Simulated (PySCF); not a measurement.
Start geometry of `C=C[C@H]([GeH3])CF` from GFN2-xTB (Å):
```
atom  x, y, z in Å
C1     2.2878    0.2281    0.6425
C2     0.9783   -0.0256    0.7902
C3     0.0165   -0.2728   -0.3344
Ge4   -1.1358    1.3095   -0.6133
C5    -0.8700   -1.4641   -0.0598
F6    -1.9906   -1.3597   -0.8587
H7     2.7353    0.2819   -0.3366
H8     2.9252    0.4675    1.4714
H9     0.5455   -0.0401    1.8033
H10    0.5914   -0.4415   -1.2405
H11   -1.8888    1.2244   -1.9089
H12   -0.3521    2.5665   -0.5655
H13   -2.2072    1.3825    0.4808
H14   -1.2497   -1.4423    0.9890
H15   -0.4013   -2.4316   -0.2667
```

**Question.** What comes out of this run: PBE0-D3(BJ)/def2-SVP geometry optimisation, gas phase (PySCF 2.14.0)?

**Answer.** 
```
atom  x, y, z in Å
C1     2.247    0.375    0.635
C2     0.953    0.079    0.774
C3     0.006   -0.230   -0.338
Ge4   -1.296    1.258   -0.551
C5    -0.728   -1.536   -0.096
F6    -1.775   -1.682   -0.977
H7     2.727    0.395   -0.348
H8     2.871    0.616    1.500
H9     0.520    0.075    1.784
H10    0.557   -0.287   -1.292
H11   -2.081    1.134   -1.866
H12   -0.509    2.581   -0.542
H13   -2.271    1.235    0.643
H14   -1.134   -1.564    0.931
H15   -0.051   -2.399   -0.221
```

The energy falls by 12.9 kJ/mol over 9 energy and gradient evaluations, the largest force component goes from 0.0208 to 1.5e-04 Eh/bohr, and the atoms move by 0.108 Å rms after alignment. The bond that changes most is Ge4–H12 (ends: germanium bonded to C and 3 H; Ge–H hydrogen), which lengthens by 0.057 Å. Bonds longer at the end by more than 0.005 Å: 9 of 14; shorter: 3. Among the angles that change most is H11–Ge4–H13, from 105.6° to 109.8°. Among the dihedrals that turn most is H10–C3–C5–H15, from 40° to 50°. Rotational constants go from 2500, 1820, 1122 to 2307, 1822, 1086 MHz. The orientation of the end geometry is arbitrary; only internal coordinates are fixed.

The run used 147 basis functions and 63 SCF cycles in all. On one thread, Arm Neoverse V2 (aarch64), shared host with 96 logical CPUs at a one-minute load of 25, this took 80 s and 0.59 GiB of memory at its peak.

No frequency check. The numbers are those of one conformer.
